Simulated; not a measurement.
input.yaml

```yaml
crystal:
  periodic: [false, false, false]
  atoms:
    - { symbol: Ge, position_ang: [0.551245, 0.0, -0.260326] }
    - { symbol: H, position_ang: [0.5054, 0.0, 1.253328] }
    - { symbol: H, position_ang: [1.916111, 0.0, -0.922567] }
    - { symbol: F, position_ang: [-0.311588, 1.359655, -0.840337] }
    - { symbol: F, position_ang: [-0.311588, -1.359655, -0.840337] }
    - { symbol: Cl, position_ang: [-3.005863, 0.0, 1.675648] }
    - { symbol: H, position_ang: [-2.836417, 0.0, 2.936592] }
basis:
  gaussian: { orbitals: def2-SVP }
hamiltonian:
  xc: hf
neb:
  order_check: false
  images: 9
  f_tol: 0.03
  max_iterations: 60
  final_atoms:
    - { symbol: Ge, position_ang: [-0.33842924, -5.38e-06, -0.79097916] }
    - { symbol: H, position_ang: [-0.33446384, 1.711e-05, 3.81510815] }
    - { symbol: H, position_ang: [0.83127906, -1.306e-05, 0.15772868] }
    - { symbol: F, position_ang: [-0.27530196, 1.3497031, -1.82330233] }
    - { symbol: F, position_ang: [-0.27530035, -1.3496959, -1.82332562] }
    - { symbol: Cl, position_ang: [-2.2274758, -1.595e-05, 0.17018931] }
    - { symbol: H, position_ang: [-0.87300787, 1.007e-05, 3.29658198] }
  initial_path:
    images:
      - { positions_ang: [[0.551245, 0.0, -0.260326], [0.5054, 0.0, 1.253328], [1.916111, 0.0, -0.922567], [-0.311588, 1.359655, -0.840337], [-0.311588, -1.359655, -0.840337], [-3.005863, 0.0, 1.675648], [-2.836417, 0.0, 2.936592]] }
      - { positions_ang: [[0.44368689, 0.0, -0.20502686], [0.39486328, 0.0, 1.38570212], [1.8310506, 0.0, -0.82866219], [-0.40118212, 1.361904, -0.78591764], [-0.40118212, -1.361904, -0.78591764], [-2.88511533, 0.0, 1.48730175], [-2.4748212, 0.0, 2.73452146]] }
      - { positions_ang: [[0.33612877, 0.0, -0.14972773], [0.28432656, 0.0, 1.51807625], [1.7459902, 0.0, -0.73475739], [-0.49077624, 1.364153, -0.73149828], [-0.49077624, -1.364153, -0.73149828], [-2.76436766, 0.0, 1.29895551], [-2.1132254, 0.0, 2.53245093]] }
      - { positions_ang: [[0.22857066, 0.0, -0.09442859], [0.17378984, 0.0, 1.65045037], [1.66092979, 0.0, -0.64085258], [-0.58037036, 1.366402, -0.67707892], [-0.58037036, -1.366402, -0.67707892], [-2.64361998, 0.0, 1.11060926], [-1.7516296, 0.0, 2.33038039]] }
      - { positions_ang: [[0.12101254, 0.0, -0.03912946], [0.06325312, 0.0, 1.78282449], [1.57586939, 0.0, -0.54694777], [-0.66996447, 1.368651, -0.62265957], [-0.66996447, -1.368651, -0.62265957], [-2.52287231, 0.0, 0.92226302], [-1.3900338, 0.0, 2.12830985]] }
      - { positions_ang: [[0.01345443, 0.0, 0.01616968], [-0.0472836, 0.0, 1.91519861], [1.49080899, 0.0, -0.45304297], [-0.75955859, 1.3709, -0.56824021], [-0.75955859, -1.3709, -0.56824021], [-2.40212464, 0.0, 0.73391677], [-1.028438, 0.0, 1.92623932]] }
      - { positions_ang: [[-0.0569223, -1.08e-06, -0.14526009], [-0.10471965, 3.42e-06, 2.29518052], [1.358903, -2.61e-06, -0.33088864], [-0.66270727, 1.36666062, -0.81925263], [-0.66270694, -1.36665918, -0.81925729], [-2.36719487, -3.19e-06, 0.62117128], [-0.99735197, 2.01e-06, 2.20030785]] }
      - { positions_ang: [[-0.12729904, -2.15e-06, -0.30668985], [-0.16215569, 6.84e-06, 2.67516243], [1.22699702, -5.22e-06, -0.20873431], [-0.56585594, 1.36242124, -1.07026506], [-0.5658553, -1.36241836, -1.07027437], [-2.3322651, -6.38e-06, 0.50842578], [-0.96626594, 4.03e-06, 2.47437638]] }
      - { positions_ang: [[-0.19767577, -3.23e-06, -0.46811962], [-0.21959174, 1.027e-05, 3.05514433], [1.09509103, -7.83e-06, -0.08657998], [-0.46900461, 1.35818186, -1.32127748], [-0.46900365, -1.35817754, -1.32129146], [-2.29733534, -9.57e-06, 0.39568029], [-0.93517992, 6.04e-06, 2.74844491]] }
      - { positions_ang: [[-0.2680525, -4.3e-06, -0.62954939], [-0.27702779, 1.369e-05, 3.43512624], [0.96318505, -1.044e-05, 0.03557435], [-0.37215329, 1.35394248, -1.5722899], [-0.372152, -1.35393672, -1.57230854], [-2.26240557, -1.276e-05, 0.2829348], [-0.90409389, 8.06e-06, 3.02251344]] }
      - { positions_ang: [[-0.33842924, -5.38e-06, -0.79097916], [-0.33446384, 1.711e-05, 3.81510815], [0.83127906, -1.306e-05, 0.15772868], [-0.27530196, 1.3497031, -1.82330233], [-0.27530035, -1.3496959, -1.82332562], [-2.2274758, -1.595e-05, 0.17018931], [-0.87300787, 1.007e-05, 3.29658198]] }
```

Run as:

```bash
$ dft run input.yaml --threads 1 --pin off --max-ram 2048MiB --backend cpu --events-out ev --progress --plain --runs-dir out
```

Hardware: 1 thread of Arm Neoverse V1, on a shared host.

Q: Roughly how long does this run take, and how much memory?

A: 4.9 min, with a peak of 0.22 GiB, for 16 band iterations.
